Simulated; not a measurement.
Species: Cs VIII. Configuration: [Kr] 4d10 5s1 5p1 (not the ground configuration).

Calculated with a radial shooting solver on a logarithmic mesh with Libxc functionals: scalar-relativistic Kohn-Sham, PBEsol, spin-polarised, spherical densities, finite nucleus; open shells are filled with parallel spins first (spin-orbit coupling, left out, can overturn this in heavy ions); Fermi nuclear charge, rms radius 4.8041 fm.

Energy parts (eV):
| part | energy |
|---|---|
| total | -211470.64 |
| kinetic | 222791.77 |
| electron-nucleus | -507422.16 |
| Hartree | 78221.69 |
| exchange-correlation | -5061.94 |

Orbitals (lengths in bohr, moments of r in powers of bohr; r(max) is where P^2 peaks):
orbital	occ.	eigenvalue (eV)	r(max)	<r^2>
1s up	1	-35873.70	0.01679	0.0009257
1s down	1	-35873.52	0.01679	0.0009257
2s up	1	-5705.603	0.09492	0.01484
2s down	1	-5705.509	0.09492	0.01484
2p up	3	-5128.978	0.07619	0.01178
2p down	3	-5128.856	0.07619	0.01178
3s up	1	-1258.686	0.2726	0.1022
3s down	1	-1258.535	0.2726	0.1022
3p up	3	-1073.074	0.2666	0.1023
3p down	3	-1072.913	0.2666	0.1023
3d up	5	-800.3624	0.2203	0.08836
3d down	5	-800.2125	0.2203	0.08835
4s up	1	-310.3658	0.6417	0.5417
4s down	1	-310.0150	0.6418	0.5406
4p up	3	-250.7755	0.6717	0.6159
4p down	3	-250.3632	0.6717	0.6133
4d up	5	-163.7529	0.7175	0.7856
4d down	5	-163.0991	0.7170	0.7755
5s up	1	-106.8374	1.452	2.639
5s down	0	-103.6893	1.442	2.624
5p up	1	-89.6959	1.592	3.195
5p down	0	-86.4383	1.587	3.194

The highest occupied level is 5p up at -89.696 eV. The configuration is held as typed, so some empty levels lie below it. The electron density at the nucleus is 3.06e+05 e/bohr^3 (large components only). The spin density at the nucleus is 149.1 e/bohr^3 (1s 0.2, 2s 0.3, 3s 0.0, 4s -0.3, 5s 148.9). Summed over all electrons, <r^2> = 20.21 bohr^2, which gives a Langevin (diamagnetic) susceptibility term of -16 x 10^-6 cm^3/mol. The density falls to 0.001 e/bohr^3 at r = 2.89 bohr.

The calculation behind this took 0.21 s of wall time on one thread (processor not recorded).
